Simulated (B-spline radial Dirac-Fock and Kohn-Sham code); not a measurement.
## The free tennessine atom: differential elastic cross section for electrons at 500 eV

Calculated with a radial atomic solver, using relativistic (Dirac) partial waves in the static field of the Dirac-Fock atom with Furness-McCarthy exchange, without polarisation or absorption potentials.

```
θ (°)  dσ/dΩ (a₀²/sr)  Sherman function
    0             216             0.000
    1             211             0.000
    2             199             0.000
    3             181             0.001
    5             136             0.001
    7            92.5             0.001
   10            45.6            -0.001
   15            11.6            -0.020
   20            2.50            -0.095
   25            1.28            -0.068
   30            1.94             0.061
   40            1.75             0.178
   50           0.186             0.598
   60           0.313            -0.403
   70           0.884            -0.170
   80           0.445            -0.119
   90          0.0171             0.062
  100           0.200            -0.063
  110           0.237            -0.140
  120          0.0384            -0.700
  130           0.158            -0.025
  140           0.309             0.043
  150          0.0775             0.151
  160           0.140            -0.016
  170           0.962            -0.009
  180            1.52             0.000
```

Task: What integrated cross sections go with this distribution?

Result: The total elastic cross section is 19.3 a₀², the first transport cross section 3.67 a₀² and the second, weighted with (3/2) sin²θ, 5.08 a₀². The mean deflection is ⟨1 − cos θ⟩ = 0.190, and 6.0 % of the collisions scatter beyond 90°.

On this grid of angles the cross section has minima near 25°, 50°, 90°, 120°, 150°, from interference among the few low partial waves with large phase shifts.

Phase shifts modulo π (rad) for κ = −1 to −5: -0.578, -0.225, 0.447, 0.903, 1.161.
